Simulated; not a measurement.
Species: Md2+. Configuration: [Rn] 5f12 7p1 (not the ground configuration).

All-electron calculation, scalar-relativistic Kohn-Sham, BLYP, spin-unpolarised, spherical densities, point nucleus. Program: a radial shooting solver on a logarithmic mesh with Libxc functionals.

Energy parts (eV):
part                       energy
total                  -970201.53
kinetic                1199920.45
electron-nucleus      -2508548.04
Hartree                 353719.77
exchange-correlation    -15293.71

Orbitals (lengths in bohr, moments of r in powers of bohr; <r^-3> diverges for s and p1/2):
[
 {"orbital": "1s", "occ.": "2", "eigenvalue (eV)": "-146728.0", "<r>": "0.01176", "<r^-3>": "-", "<r^2>": "0.0001975"},
 {"orbital": "2s", "occ.": "2", "eigenvalue (eV)": "-28486.85", "<r>": "0.04938", "<r^-3>": "-", "<r^2>": "0.002916"},
 {"orbital": "2p", "occ.": "6", "eigenvalue (eV)": "-22721.00", "<r>": "0.04751", "<r^-3>": "71590", "<r^2>": "0.002774"},
 {"orbital": "3s", "occ.": "2", "eigenvalue (eV)": "-7414.629", "<r>": "0.1278", "<r^-3>": "-", "<r^2>": "0.01875"},
 {"orbital": "3p", "occ.": "6", "eigenvalue (eV)": "-5850.006", "<r>": "0.1346", "<r^-3>": "18030", "<r^2>": "0.02105"},
 {"orbital": "3d", "occ.": "10", "eigenvalue (eV)": "-4700.188", "<r>": "0.1231", "<r^-3>": "1817", "<r^2>": "0.01770"},
 {"orbital": "4s", "occ.": "2", "eigenvalue (eV)": "-2003.055", "<r>": "0.2743", "<r^-3>": "-", "<r^2>": "0.08492"},
 {"orbital": "4p", "occ.": "6", "eigenvalue (eV)": "-1494.993", "<r>": "0.3003", "<r^-3>": "4978", "<r^2>": "0.1023"},
 {"orbital": "4d", "occ.": "10", "eigenvalue (eV)": "-1056.887", "<r>": "0.3102", "<r^-3>": "465.5", "<r^2>": "0.1106"},
 {"orbital": "4f", "occ.": "14", "eigenvalue (eV)": "-616.6368", "<r>": "0.2995", "<r^-3>": "107.7", "<r^2>": "0.1041"},
 {"orbital": "5s", "occ.": "2", "eigenvalue (eV)": "-479.5074", "<r>": "0.5549", "<r^-3>": "-", "<r^2>": "0.3442"},
 {"orbital": "5p", "occ.": "6", "eigenvalue (eV)": "-316.1366", "<r>": "0.6316", "<r^-3>": "1300", "<r^2>": "0.4477"},
 {"orbital": "5d", "occ.": "10", "eigenvalue (eV)": "-165.2433", "<r>": "0.7279", "<r^-3>": "102.4", "<r^2>": "0.6016"},
 {"orbital": "6s", "occ.": "2", "eigenvalue (eV)": "-84.4193", "<r>": "1.213", "<r^-3>": "-", "<r^2>": "1.645"},
 {"orbital": "6p", "occ.": "6", "eigenvalue (eV)": "-46.3902", "<r>": "1.535", "<r^-3>": "199.5", "<r^2>": "2.652"},
 {"orbital": "5f", "occ.": "12", "eigenvalue (eV)": "-28.1815", "<r>": "1.037", "<r^-3>": "12.90", "<r^2>": "1.306"},
 {"orbital": "7p", "occ.": "1", "eigenvalue (eV)": "-12.3784", "<r>": "3.971", "<r^-3>": "26.46", "<r^2>": "17.56"}
]

The highest occupied level is 7p at -12.378 eV. Summed over all electrons, <r^2> = 65.54 bohr^2, which gives a Langevin (diamagnetic) susceptibility term of -51.9 x 10^-6 cm^3/mol. The density falls to 0.001 e/bohr^3 at r = 4.56 bohr.

Time and hardware: the calculation behind this took 0.17 s of wall time on one thread (processor not recorded).
